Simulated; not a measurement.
Tl3+, 78 electrons, occupied as [Xe] 4f14 5d10. All-electron calculation, Dirac Kohn-Sham, exchange-only B88, spin-unpolarised, spherical densities, point nucleus. Program: a radial shooting solver on a logarithmic mesh with Libxc functionals.

Spin-orbit splittings of the eigenvalues, e(l+1/2) - e(l-1/2), with zeta = 2 splitting/(2l+1) and mean radii in bohr:

| shell | occ. | splitting (eV) | zeta (eV) | <r> j=l-1/2 | <r> j=l+1/2 |
|---|---|---|---|---|---|
| 2p | 6 | 2067 | 1378 | 0.05588 | 0.06468 |
| 3p | 6 | 459.4 | 306.3 | 0.1674 | 0.1835 |
| 3d | 10 | 98.10 | 39.24 | 0.1595 | 0.1644 |
| 4p | 6 | 111.7 | 74.49 | 0.3931 | 0.4275 |
| 4d | 10 | 20.84 | 8.335 | 0.4334 | 0.4445 |
| 4f | 14 | 4.600 | 1.314 | 0.4645 | 0.4711 |
| 5p | 6 | 20.29 | 13.52 | 0.9410 | 1.035 |
| 5d | 10 | 2.296 | 0.9186 | 1.321 | 1.366 |

The run behind this needed 0.22 s of wall time on one thread (processor not recorded).
